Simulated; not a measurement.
All-electron atom: U II in [Rn] 5f4 7f1 (not the ground configuration).

Method: scalar-relativistic Kohn-Sham, PBE, spin-polarised, spherical densities, finite nucleus; open shells are filled with parallel spins first (spin-orbit coupling, left out, can overturn this in heavy ions); Fermi nuclear charge, rms radius 5.8571 fm; computed with a radial shooting solver on a logarithmic mesh with Libxc functionals.

Energy parts (eV):
| part | energy |
|---|---|
| total | -760855.31 |
| kinetic | 893513.99 |
| electron-nucleus | -1924239.96 |
| Hartree | 282705.80 |
| exchange-correlation | -12835.14 |

Orbitals (lengths in bohr, moments of r in powers of bohr; <r^-3> diverges for s and p1/2; r(90%) holds 90 % of the orbital's charge):
1s down: occ. 1; eigenvalue (eV) -115926.2; r(90%) 0.0253; <r^2> 0.0002620; <1/r> 122.5
1s up: occ. 1; eigenvalue (eV) -115926.1; r(90%) 0.0253; <r^2> 0.0002620; <1/r> 122.5
2s up: occ. 1; eigenvalue (eV) -21683.38; r(90%) 0.0896; <r^2> 0.003913; <1/r> 28.89
2s down: occ. 1; eigenvalue (eV) -21683.37; r(90%) 0.0896; <r^2> 0.003913; <1/r> 28.89
2p up: occ. 3; eigenvalue (eV) -18029.85; r(90%) 0.0874; <r^-3> 47490; <r^2> 0.003496; <1/r> 24.15
2p down: occ. 3; eigenvalue (eV) -18029.85; r(90%) 0.0874; <r^-3> 47490; <r^2> 0.003496; <1/r> 24.15
3s up: occ. 1; eigenvalue (eV) -5479.663; r(90%) 0.217; <r^2> 0.02506; <1/r> 10.65
3s down: occ. 1; eigenvalue (eV) -5479.351; r(90%) 0.217; <r^2> 0.02505; <1/r> 10.66
3p up: occ. 3; eigenvalue (eV) -4464.713; r(90%) 0.228; <r^-3> 11520; <r^2> 0.02685; <1/r> 9.319
3p down: occ. 3; eigenvalue (eV) -4464.388; r(90%) 0.228; <r^-3> 11520; <r^2> 0.02685; <1/r> 9.320
3d up: occ. 5; eigenvalue (eV) -3580.623; r(90%) 0.214; <r^-3> 1281; <r^2> 0.02236; <1/r> 8.647
3d down: occ. 5; eigenvalue (eV) -3580.373; r(90%) 0.214; <r^-3> 1281; <r^2> 0.02236; <1/r> 8.647
4s up: occ. 1; eigenvalue (eV) -1400.845; r(90%) 0.458; <r^2> 0.1157; <1/r> 4.649
4s down: occ. 1; eigenvalue (eV) -1400.640; r(90%) 0.458; <r^2> 0.1157; <1/r> 4.649
4p up: occ. 3; eigenvalue (eV) -1069.057; r(90%) 0.498; <r^-3> 3027; <r^2> 0.1350; <1/r> 4.093
4p down: occ. 3; eigenvalue (eV) -1068.888; r(90%) 0.498; <r^-3> 3026; <r^2> 0.1350; <1/r> 4.092
4d up: occ. 5; eigenvalue (eV) -734.0092; r(90%) 0.529; <r^-3> 306.7; <r^2> 0.1474; <1/r> 3.697
4d down: occ. 5; eigenvalue (eV) -733.8262; r(90%) 0.529; <r^-3> 306.6; <r^2> 0.1474; <1/r> 3.697
4f up: occ. 7; eigenvalue (eV) -378.8969; r(90%) 0.550; <r^-3> 68.44; <r^2> 0.1473; <1/r> 3.353
4f down: occ. 7; eigenvalue (eV) -378.5993; r(90%) 0.549; <r^-3> 68.43; <r^2> 0.1472; <1/r> 3.353
5s up: occ. 1; eigenvalue (eV) -316.2668; r(90%) 0.943; <r^2> 0.4989; <1/r> 2.092
5s down: occ. 1; eigenvalue (eV) -315.2194; r(90%) 0.941; <r^2> 0.4972; <1/r> 2.096
5p up: occ. 3; eigenvalue (eV) -214.0232; r(90%) 1.07; <r^-3> 710.4; <r^2> 0.6359; <1/r> 1.803
5p down: occ. 3; eigenvalue (eV) -212.5883; r(90%) 1.07; <r^-3> 715.3; <r^2> 0.6330; <1/r> 1.809
5d up: occ. 5; eigenvalue (eV) -106.2185; r(90%) 1.29; <r^-3> 58.14; <r^2> 0.8944; <1/r> 1.490
5d down: occ. 5; eigenvalue (eV) -104.3389; r(90%) 1.29; <r^-3> 58.74; <r^2> 0.8893; <1/r> 1.496
6s up: occ. 1; eigenvalue (eV) -56.5124; r(90%) 2.11; <r^2> 2.458; <1/r> 0.8862
6s down: occ. 1; eigenvalue (eV) -54.3240; r(90%) 2.12; <r^2> 2.484; <1/r> 0.8811
6p up: occ. 3; eigenvalue (eV) -32.4310; r(90%) 2.64; <r^-3> 111.2; <r^2> 3.766; <1/r> 0.7031
6p down: occ. 3; eigenvalue (eV) -30.6394; r(90%) 2.67; <r^-3> 107.4; <r^2> 3.853; <1/r> 0.6942
5f up: occ. 4; eigenvalue (eV) -11.8122; r(90%) 2.52; <r^-3> 5.076; <r^2> 2.928; <1/r> 0.8858
5f down: occ. 0; eigenvalue (eV) -9.7845; r(90%) 2.65; <r^-3> 4.922; <r^2> 3.179; <1/r> 0.8683
7f up: occ. 1; eigenvalue (eV) -1.8608; r(90%) 20.7; <r^-3> 0.06495; <r^2> 246.7; <1/r> 0.09227

The highest occupied level is 7f up at -1.861 eV. The configuration is held as typed, so some empty levels lie below it. The density falls to 0.001 e/bohr^3 at r = 3.90 bohr. The electron density at the nucleus is 6.766e+06 e/bohr^3 (large components only). Spin moment in Bohr magnetons: 5. Summed over all electrons, <r^2> = 305.0 bohr^2, which gives a Langevin (diamagnetic) susceptibility term of -242 x 10^-6 cm^3/mol. The spin density at the nucleus is -13.91 e/bohr^3 (1s 0.04, 2s -0.81, 3s -7.14, 4s 7.03, 5s -32.90, 6s 19.87).

The calculation behind this took 0.45 s of wall time on one thread (processor not recorded).
